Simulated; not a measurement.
The numbers below are computed, except where a source is named.
Task: Species: neutral fermium. Configuration: [Rn] 5f12 6f2 (not the ground configuration). Code: a radial shooting solver on a logarithmic mesh with Libxc functionals. Model: scalar-relativistic Kohn-Sham, revPBE, spin-polarised, spherical densities, point nucleus; open shells are filled with parallel spins first (spin-orbit coupling, left out, can overturn this in heavy ions). Some entries of the table are withheld. Estimate them.

| orbital | occ. | eigenvalue (eV) | <1/r> (bohr^-1) |
|---|---|---|---|
| 1s down | 1 | -143005.7 | 145.0 |
| 1s up | 1 | -143005.7 | 145.0 |
| 2s up | 1 | -27638.28 | 34.17 |
| 2s down | 1 | -27638.27 | 34.17 |
| 2p up | 3 | -22151.84 | 26.91 |
| 2p down | 3 | -22151.84 | 26.91 |
| 3s up | 1 | -7163.589 | 12.46 |
| 3s down | 1 | -7163.307 | 12.46 |
| 3p up | 3 | -5671.507 | 10.45 |
| 3p down | 3 | -5671.204 | 10.45 |
| 3d up | 5 | -4554.584 | 9.592 |
| 3d down | 5 | -4554.346 | 9.593 |
| 4s up | 1 | -1915.847 | 5.454 |
| 4s down | 1 | -1915.670 | 5.454 |
| 4p up | 3 | -1430.992 | 4.666 |
| 4p down | 3 | -1430.850 | 4.666 |
| 4d up | 5 | -1005.406 | 4.208 |
| 4d down | 5 | -1005.245 | 4.208 |
| 4f up | 7 | -575.0347 | 3.869 |
| 4f down | 7 | -574.7690 | 3.869 |
| 5s up | 1 | -446.2349 | 2.521 |
| 5s down | 1 | -445.4080 | 2.523 |
| 5p up | 3 | -291.2363 | 2.134 |
| 5p down | 3 | -290.1782 | 2.136 |
| 5d up | 5 | -145.7457 | 1.792 |
| 5d down | 5 | -144.5240 | 1.794 |
| 6s up | 1 | -69.3808 | 1.064 |
| 6s down | 1 | -68.3280 | 1.060 |
| 6p up | 3 | -33.9746 | 0.8109 |
| 6p down | 3 | -33.2499 | 0.8054 |
| 5f up | 7 | -14.2231 | 1.217 |
| 5f down | 5 | -13.0699 | 1.209 |
| 7s down | 0 | (1) | (2) |
| 7s up | 0 | (3) | (4) |
| 6d up | 0 | -7.1548 | (5) |
| 6d down | 0 | -7.0195 | (6) |
| 7p down | 0 | -5.0222 | 0.2684 |
| 7p up | 0 | -4.7640 | 0.2557 |
| 6f up | 2 | -0.7030 | 0.1101 |

Result: 
(1) 7s down eigenvalue (eV): -9.9652
(2) 7s down <1/r> (bohr^-1): 0.3707
(3) 7s up eigenvalue (eV): -9.8749
(4) 7s up <1/r> (bohr^-1): 0.3813
(5) 6d up <1/r> (bohr^-1): 0.4704
(6) 6d down <1/r> (bohr^-1): 0.4543

The run behind this took 0.75 s (wall time) on one thread (processor not recorded).
